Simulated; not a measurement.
# Two structures, one formula

The two ends of one reaction step of C₂H₆BClO, singlet (PBE0-D4/def2-TZVP).

A:

B1  (-0.463, 0.106, -0.241)
O2  (0.662, -0.021, 0.478)
C3  (1.665, -0.988, 0.225)
C4  (-1.517, 1.199, 0.108)
H5  (-1.211, 1.803, 0.962)
Cl6  (-0.760, -0.993, -1.617)
H7  (2.446, -0.843, 0.971)
H8  (2.086, -0.860, -0.774)
H9  (1.262, -1.999, 0.310)
H10  (-1.685, 1.858, -0.750)
H11  (-2.485, 0.740, 0.329)
(Å)

B:

```
11
angstrom
B -0.5767 0.4539 -0.7252
O 0.7090 0.3843 0.1691
C 1.3450 -0.9022 0.3607
C -1.7552 0.8460 -0.0530
H 0.4294 0.7658 1.0130
Cl -0.1386 0.0105 -2.3848
H 2.2306 -0.7525 0.9752
H 1.6189 -1.2476 -0.6317
H 0.6385 -1.5912 0.8240
H -2.6973 0.9973 -0.5656
H -1.8036 1.0359 1.0184
```

Program: an electronic-structure code. Basis: def2-TZVPP. Cores are frozen in the correlated methods. B3LYP uses VWN-RPA correlation.

Question: Which structure is lower at CCSD(T), and by how much? (An estimate is asked for; the value comes from the calculation.)

Answer: The calculation gives: A, by 281.3 kJ/mol (electronic energy, against the other). By their contacts, A is C₂H₆BClO ([CH3][O][B]([CH3])[Cl]) and B is C₂H₆BClO ([CH2][B]([Cl])[OH][CH3]).

All methods give the same order:

```csv
method,E(B) − E(A) (kJ/mol)
SPW92,270.8
PBE-D4,276.7
BLYP-D4,277.6
r2SCAN-D4,285.9
B97M-V,288.7
PBE0-D4,284.9
B3LYP-D4,284.4
r2SCAN0-D4,290.3
BHLYP-D4,294.5
CAM-B3LYP-D4,288.6
wB97X-V,291.6
wB97M-V,283.2
B2PLYP,286.0
PBE-QIDH,289.9
RPA on PBE,279.4
HF,309.9
MP2,283.0
CCSD,286.2
CCSD(T),281.3
```

T1 diagnostic: at most 0.012.

Labels in which every atom is bracketed show which atoms are joined, not bond orders.

For scale, one of the runs: CCSD(T)/def2-TZVPP, 250 basis functions, launched by `dft run in.yaml --threads 4 --pin off --events-out ev --progress --plain --max-ram 9574MiB`. The run took 3.5 min on 4 CPU threads of an Intel Xeon (shared host), with 5.5 GiB of host memory at its peak.
